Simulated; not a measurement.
Reactions of C₂H₅GaSi (`C#C[SiH2][GaH2]`).

Computed with an electronic-structure code on PBE0-D4/def2-TZVP structures; ΔE is electronic, products minus reactants. CCSD(T)/CBS is the MP2 limit (def2-TZVPP, def2-QZVPP) plus CCSD(T) − MP2 in def2-TZVPP, frozen cores. This one scheme is used for every species, atoms too. Functionals use def2-TZVPP. Open shells (•) are unrestricted, without spin–orbit coupling. Spin–orbit coupling would lower the free atoms: a little for C, Si; clearly for Ga. Bonds to Ga are less sure, by a few kJ/mol each and by 10 to 20 or more in all where they break to atoms, as the def2 sets lack core-valence functions. Scalar relativity is left out up to krypton. Each species was taken in one conformer, which may not be the lowest.

```
                                                              reaction  CCSD/CBS(def2) (kcal/mol)  PBE-D4 (kcal/mol)  CCSD(T)/CBS(def2) (kcal/mol)
                 `C#C[SiH2][GaH2]` + H₂S → `S[SiH2][GaH2]` + acetylene                       -4.6               -5.3                          -4.8
                          `C#C[SiH2][GaH2]` → `[GaH2]`• + `C#C[SiH2]`•                       72.7               67.7                          74.2
`C#C[SiH2][GaH2]` + `[AlH2][SiH3]` → `C#C[SiH2][AlH][SiH3]` + `[GaH3]`                        1.3               -6.0                          -1.0
                 `C#C[SiH2][GaH2]` + PH₃ → `[PH2][GaH2]` + `C#C[SiH3]`                       -8.5               -7.1                          -8.5
                          `C#C[SiH2][GaH2]` → `C#[C][GaH2]` + `[SiH2]`                       56.9               62.3                          58.0
     `C#C[SiH2][GaH2]` + dimethylamine → `C[N](C)[GaH2]` + `C#C[SiH3]`                      -10.6               -7.7                         -11.3
     `C#C[SiH2][GaH2]` + `C[SiH2]SS` → `C#CSS[SiH2]C` + `[SiH3][GaH2]`                       17.6               12.6                          16.7
                           `C#C[SiH2][GaH2]` → 2 C• + Ga• + 5 H• + Si•                      701.6              718.6                         712.7
         `C#C[SiH2][GaH2]` + `N=C=N` → `N=C=N[SiH2][GaH2]` + acetylene                       -8.4               -5.8                          -8.0
                  `C#C[SiH2][GaH2]` + H₂O → `[OH][GaH2]` + `C#C[SiH3]`                      -12.9              -10.2                         -12.8
```

Largest T1 diagnostic: 0.030, for `C#C[SiH2]`•, so its coupled-cluster energy is less sure.

Wall times of runs on species here (3 to 12 atoms): PBE-D4/def2-TZVPP single point (23 runs), 0.2 to 4.4 s each on 2 to 4 threads, plus one NVIDIA H100 GPU for one of the runs; CCSD(T)/def2-QZVPP single point (10 runs), 1.4 to 29 s each on 2 to 4 threads, plus one NVIDIA H100 GPU for 2 of the runs; CCSD(T)/def2-TZVPP single point (23 runs), 0.3 s to 7.9 min each on 2 to 4 threads, plus one NVIDIA H100 GPU for 2 of the runs; PBE0-D4/def2-TZVP vibrational analysis (21 runs), 0.8 s to 3.6 min each on 2 to 4 threads, plus one NVIDIA H100 GPU for one of the runs. They ran on various AMD EPYC and Arm Neoverse processors (where recorded). Some hosts and some GPUs were shared, so the times are rough. The program was a development build.
